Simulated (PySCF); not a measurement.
Isomers of C4H7F3Ge. The calculation used PBE0-D3(BJ)/def2-SVP geometry optimisation, gas phase in PySCF 2.14.0. Energies are electronic, without zero-point or thermal terms, for one conformer each. No frequencies were run at this level. Point groups hold within 0.08 Å.

Question: Order them by energy at this level, lowest first, and give relative energies in kJ/mol.
A. `[CH2:1]=[CH:2][CH2:3][GeH2:4][C:5]([F:6])([F:7])[F:8]` with C1–C2–C3–Ge4 -109°, C2–C3–Ge4–C5 -66°
B. `[CH2:1]=[C:2]([CH3:3])[GeH2:4][C:5]([F:6])([F:7])[F:8]` with C1–C2–Ge4–C5 117°

Answer: B (0.0), A (1.4).

Neighbours under 10 kJ/mol apart (C=[C](C)[GeH2][C](F)(F)F and C=C[CH2][GeH2][C](F)(F)F) can change places with a better method, another conformer or zero-point energy.

```json
{"SMILES": "C=[C](C)[GeH2][C](F)(F)F", "E (Eh)": "-2531.82080", "E rel (kJ/mol)": "0.0", "dipole (D)": "2.30", "point group": "C1", "A, B, C (MHz)": "2230, 984.1, 879.7"}
{"SMILES": "C=C[CH2][GeH2][C](F)(F)F", "E (Eh)": "-2531.82027", "E rel (kJ/mol)": "1.4", "dipole (D)": "2.14", "point group": "C1", "A, B, C (MHz)": "2201, 925.3, 783.5"}
```

How do the relative energies change in single points at HF/pcSseg-1 (no added dispersion term) on the same geometries?

```tsv
SMILES	PBE0-D3(BJ)/def2-SVP (kJ/mol)	HF/pcSseg-1 (kJ/mol)	shift
C=[C](C)[GeH2][C](F)(F)F	0.0	0.0	0.0
C=C[CH2][GeH2][C](F)(F)F	1.4	2.9	+1.5
```

Each column counts from its own lowest isomer. The order is unchanged; the largest shift is 1.5 kJ/mol.

As an exercise, what shares would exp(−E/RT) give at 2000 K from these electronic energies alone (no entropy, no degeneracies)?

RT = 16.629 kJ/mol: C=[C](C)[GeH2][C](F)(F)F 52.1 %, C=C[CH2][GeH2][C](F)(F)F 47.9 %.

Wall times with 15 atoms in the input: HF/pcSseg-1 NMR shielding (2 runs), 16 to 17 s each; PBE0-D3(BJ)/def2-SVP geometry optimisation (2 runs), 2.3 to 4.1 min each. They ran on one thread of Arm Neoverse V1 or Arm Neoverse V2. Each time covers all that its run computed. The hosts were shared with other jobs, which can slow a run.
